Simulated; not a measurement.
Reactions of `F[SiH2]OBS`.

Gas-phase electronic energies from the program, PBE0-D4/def2-TZVP geometries. CBS: MP2 limit from def2 TZ/QZ plus the TZ coupled-cluster correction, frozen cores. This one scheme is used for every species. Functionals use def2-TZVPP. For Se outer-core shells are correlated without core-valence functions, which leaves a few kJ/mol of doubt a bond. Scalar relativity is left out up to krypton. Each species was taken in one conformer, which may not be the lowest.

| reaction | B2PLYP (kJ/mol) |
| --- | --- |
| `F[SiH2]OBS` + `[AlH2][Cl]` → `F[SiH2][AlH][Cl]` + `OBS` | 121 |
| `F[SiH2]OBS` + `CCO` → `CCOBS` + `O[SiH2]F` | -14 |
| `F[SiH2]OBS` + `N[SiH3]` → `[SiH3]NBS` + `O[SiH2]F` | 3 |
| `F[SiH2]OBS` + `C[Se][AlH2]` → `C[Se][AlH][BH]S` + `O[SiH2]F` | 136 |
| `F[SiH2]OBS` + `C[SiH2][Al]([CH3])[Cl]` → `[CH3][Al]([Cl])[BH]S` + `C[SiH2]O[SiH2]F` | 22 |
| `F[SiH2]OBS` + `O[SiH](F)F` → `F[SiH2]O[SiH](F)F` + `OBS` | -19 |
| `F[SiH2]OBS` + H₂O → `OBS` + `O[SiH2]F` | -7 |
| `F[SiH2]OBS` + `[SiH3]S` → `F[SiH2]S[SiH3]` + `OBS` | 42 |

Task: Give the CCSD(T)/CBS values in the same order. (Best estimate.)

Result: The calculation gave: 119, -13, 1, 127, 18, -19, -1, 37 kJ/mol.

Largest T1 diagnostic: 0.013, for `OBS`.

Wall times of runs on species here (3 to 13 atoms): PBE0-D4/def2-TZVPP single point (19 runs), 0.2 to 7.5 s each; PBE0-D4/def2-TZVP vibrational analysis (15 runs), 0.8 s to 8.5 min each. They ran on 2 to 4 threads of various AMD EPYC, Arm Neoverse and Intel Xeon processors (where recorded). Some hosts were shared with other jobs. The program was a development build.
